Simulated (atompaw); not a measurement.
# How hard is this ruthenium (Ru) PAW (atompaw) potential?

| Property | Result |
| --- | --- |
| Element | ruthenium |
| Generator | atompaw 4.2.0.5 |
| Type | PAW |
| Functional | PBE |
| Relativity | scalar-relativistic |
| Frozen core | [Kr] |
| Valence charge | 8 |
| Reference configuration | 4d7 5s0.5 5p0 (charge +0.5) |
| Partial waves | 5s (bound): rc 2.65 bohr; 5s channel at -0.2 Ry: rc 2.65 bohr; 5p (bound, empty): rc 2.65 bohr; 5p channel at 0.5 Ry: rc 2.65 bohr; 4d (bound): rc 2.65 bohr; 4d channel at -0.2 Ry: rc 2.65 bohr |
| Local potential | bessel scheme, radius 2.30 bohr |
| Core correction | smooth core density matched at 2.40 bohr |
| Augmentation charge | sinc compensation charge, radius 2.35 bohr; PAW radius 2.65 bohr; waves and projectors: custom polynom vanderbiltortho |

The pseudo-atom Hamiltonian at the reference potential is diagonalised in spherical Bessel functions j_l(qr) that vanish at 20 bohr, with q² up to the cutoff. All-electron valence levels (Ry): 5s -0.5334, 5p -0.2481, 4d -0.6409.

How do the lowest levels (Ry) of each channel move with the cutoff, and are there ghosts?

```
cutoff (Ry)     s #1     s #2     p #1     d #1     d #2    f #1    f #2  Σ f·Δε (mRy)
          8  -0.5332  -0.0942  -0.2474  -0.5763  -0.0348  0.0320  0.1396         452.4
         12  -0.5333  -0.0942  -0.2481  -0.6387  -0.0361  0.0320  0.1396          15.5
         15  -0.5333  -0.0942  -0.2481  -0.6399  -0.0361  0.0320  0.1396           7.4
         21  -0.5334  -0.0942  -0.2481  -0.6406  -0.0361  0.0320  0.1396           2.4
         25  -0.5334  -0.0942  -0.2481  -0.6408  -0.0361  0.0320  0.1396           0.8
         35  -0.5334  -0.0942  -0.2481  -0.6409  -0.0362  0.0320  0.1396           0.3
        400  -0.5334  -0.0942  -0.2481  -0.6409  -0.0362  0.0320  0.1396           0.0
```

Result: no extra level below or beside the all-electron valence levels (s, p, d, f tested); 10 mRy is reached at 15 Ry and 1 mRy at 25 Ry.

Time and hardware: the atompaw run behind this needed 3.4 s on one thread (processor not recorded).
